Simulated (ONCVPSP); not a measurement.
# Transferability test, ONCV potential for francium

| Quantity | Value |
| --- | --- |
| Element | Fr (Z = 87) |
| Generator | ONCVPSP 4.0.1 |
| Type | optimised norm-conserving Vanderbilt (ONCV) |
| Functional | LDA (Perdew-Wang 92) |
| Relativity | scalar-relativistic |
| Frozen core | [Xe] 4f14 5d10 |
| Valence charge | 9 |
| Reference configuration | 6s2 6p6 7s1 |
| Partial waves | 6s+7s: rc 3.30 bohr, ncon 4, nbas 9, qcut 4.2 1/bohr, 3 projectors, debl 0.5 Ha; 6p: rc 2.40 bohr, ncon 4, nbas 8, qcut 4.1 1/bohr, 2 projectors, debl 2.6 Ha; d scattering state at 0.21 Ha: rc 2.95 bohr, ncon 4, nbas 7, qcut 2.9 1/bohr, 2 projectors, debl 3.8 Ha |
| Local potential | polynomial inside 1.95 bohr (lpopt 3, dvloc0 2 Ha) |
| Core correction | none |

In the d channel the program set the typed energies aside and used 0.050, 3.850 Ha.

Energies are relative to the spin-unpolarised reference configuration 6s2 6p6 7s1; without spin polarisation the order of configurations can differ from experiment.

Question: Give the all-electron excitation energy and the error of the potential for: 6s2 6p6 7s0; 6s2 6p6 7s0.5; 6s2 6p6 7s0 7p1; 6s2 6p5 7s1.

Answer:

| valence configuration | charge | ΔE all-electron (eV) | error AE − PS (meV) |
| --- | --- | --- | --- |
| 6s2 6p6 7s0 | +1 | 4.190 | -0.3 |
| 6s2 6p6 7s0.5 | +0.5 | 1.626 | -0.1 |
| 6s2 6p6 7s0 7p1 | 0 | 1.728 | +0.5 |
| 6s2 6p5 7s1 | +1 | 16.446 | -3.5 |

Levels in the configuration 6s2 6p6 7s0 7p1:

| level | all-electron (eV) | pseudo (eV) |
| --- | --- | --- |
| 6s | -30.191 | -30.202 |
| 6p | -13.779 | -13.780 |
| 7p | -1.300 | -1.300 |

The ONCVPSP run behind this took 4.8 s on one thread (processor not recorded).
